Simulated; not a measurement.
Results of a calculation; reference values are marked as such.
Exchange energies: the exact (Fock) value of the Kohn-Sham orbitals and density-functional approximations, as 100 (|E| - |E exact|)/|E exact|, negative where the magnitude is too small. Species: Re2+ [Xe] 4f14 5d5; Rh4+ [Kr] 4d5; Sb4+ [Kr] 4d10 5s1; Cn [Rn] 5f14 6d10 7s2. Level of theory: non-relativistic Kohn-Sham, exchange-only LDA, spin-polarised, spherical densities, point nucleus (a radial shooting solver on a logarithmic mesh with Libxc functionals). Every spin shell is full or empty, so the densities are truly spherical. Functionals are evaluated on that one density, not self-consistently.

functional           Re2+      Rh4+      Sb4+        Cn
exact (hartree)  -309.495  -132.484  -162.541  -595.045
LDA                 -3.83     -5.14     -4.85     -3.28
B88                 +0.17     0.00     +0.01     +0.03
PBE                 -0.25     -0.47     -0.44     -0.35
RPBE                -0.12     -0.25     -0.25     -0.26
PW86                -0.27     -0.17     -0.22     -0.52
WC                  -0.54     -0.95     -0.88     -0.56
SOGGA               -1.76     -2.42     -2.28     -1.59
B86b                +0.10     -0.03     -0.02     -0.05
APBE                +0.36     +0.30     +0.29     +0.16
SCAN                +0.14     +0.18     +0.16     -0.06
MS2                 -0.58     -0.57     -0.60     -0.70
Tao-Mo              -0.74     -0.80     -0.83     -0.84
MVS                 +0.14     +0.04     +0.07     0.00

Cost: 4 timed runs behind this needed 0.25 to 0.5 s of wall time each, on one thread (processor not recorded).
